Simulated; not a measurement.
Tb(fmdH)3 (C3H9N6Tb), 19 atoms. Hardware: 4 threads of Arm Neoverse V2 on a shared host.

In the def2 sets Tb takes a core potential; there is no spin–orbit coupling. Correlated methods freeze 13 core orbitals; core or outer-core shells of Tb are correlated, in sets that lack core-valence functions. With an open 4f shell the SCF may have ended on a state above the lowest.

Question: How many basis functions does each of these runs have, and roughly what does it cost? r2SCAN-D4/def2-TZVP, charge 0 septet, energy and forces, from earlier orbitals; BLYP-D4/def2-TZVP, charge 0 septet, energy and forces, from earlier orbitals; PBE-D4/def2-SVP, charge 0 septet, energy, from earlier orbitals; PBE0-D4/def2-SVP, charge 0 septet, energy, from earlier orbitals; MP2/def2-SVP, charge 0 septet, energy, from earlier orbitals; PBE0-D4/def2-SVP, charge 1 octet, energy with a search over starts; PBE-D4/def2-SVP, charge 0 septet, energy with a search over starts; PBE-D4/def2-TZVP, charge 0 septet, energy, from earlier orbitals; PBE0-D4/def2-TZVP, charge 0 septet, energy, from earlier orbitals; r2SCAN-D4/def2-SVP, charge 0 septet, relaxation, 8 steps.

Answer: Other jobs shared the machine, so times can vary by a factor of up to 3.

```csv
run,functions,fitting or Cholesky vectors,wall time,peak host memory (GiB)
"PBE-D4/def2-SVP, charge 0 septet, energy, from earlier orbitals",248,2745,46 s,1.3
"PBE0-D4/def2-SVP, charge 0 septet, energy, from earlier orbitals",248,2518,59 s,1.6
"MP2/def2-SVP, charge 0 septet, energy, from earlier orbitals",248,2518,63 s,1.7
"PBE-D4/def2-TZVP, charge 0 septet, energy, from earlier orbitals",425,2689,73 s,3.1
"BLYP-D4/def2-TZVP, charge 0 septet, energy and forces, from earlier orbitals",425,2689,1.9 min,3
"PBE0-D4/def2-TZVP, charge 0 septet, energy, from earlier orbitals",425,3013,2.3 min,3.4
"PBE-D4/def2-SVP, charge 0 septet, energy with a search over starts",248,2745,2.4 min,1.4
"r2SCAN-D4/def2-TZVP, charge 0 septet, energy and forces, from earlier orbitals",425,2689,5.8 min,3.2
"PBE0-D4/def2-SVP, charge 1 octet, energy with a search over starts",248,2518,8.7 min,2.1
"r2SCAN-D4/def2-SVP, charge 0 septet, relaxation, 8 steps",248,2745,11 min,1.5
```
